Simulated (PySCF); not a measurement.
Molecule: SMILES C#C[C@H](c1cc1=O)C(F)F, C7H4F2O.

Bonds (- single, = double, # triple, : aromatic): C1#C2, C2-C3, C3-C4, C4=C5, C5-C6, C6=O7, C3-C8, C8-F9, C8-F10, C6-C4. C1 carries H11; C3 carries H12; C5 carries H13; C8 carries H14. Stereochemistry as in C#C[C@H](c1cc1=O)C(F)F.

Frames of a GFN2-xTB Langevin trajectory at 300 K; GIAO PBE0/pcSseg-1 shieldings in PySCF, gas phase, non-relativistic; equivalent atoms averaged within each frame.

Shifts are taken against calculated references (same method and geometry level): TMS for 13C (σ = 186.93 ppm); 17O (σ = 336.08 ppm) vs H2O; 19F (σ = 170.95 ppm) vs CFCl3. The references are static minima.

Question: How do the shifts (ppm) fluctuate along the trajectory?

Answer: 
```tsv
time (fs)	C4	C5	C6	C8	C1	C2	C3	O7	F10	F9
250	189.9	165.0	150.2	116.4	88.3	81.0	45.6	332.1	-133.3	-135.0
425	178.6	158.3	139.9	123.4	88.9	75.3	40.7	290.2	-135.4	-137.0
625	175.2	169.3	153.5	122.0	87.9	78.9	40.9	333.0	-110.1	-148.8
800	188.4	163.2	146.8	122.0	80.5	82.0	38.2	316.0	-129.0	-135.7
1000	173.7	172.5	145.8	128.5	87.0	83.8	41.7	311.6	-127.8	-125.8
mean of frames	181.2	165.6	147.2	122.5	86.5	80.2	41.4	316.6	-127.1	-136.5
standard deviation	7.5	5.5	5.1	4.3	3.4	3.3	2.6	17.6	10.0	8.2
```

5 frames give an uncertainty of the mean of about the standard deviation over 2.2 at best, since frames this close in time may not be independent; classical motion lacks zero-point vibration, and the reference would need the same averaging.

Run times: 5 timed runs behind this (PBE0/pcSseg-1 NMR shielding; inputs of 14 atoms) needed 70 to 74 s of wall time each (median 71 s), on one thread (processor not recorded).
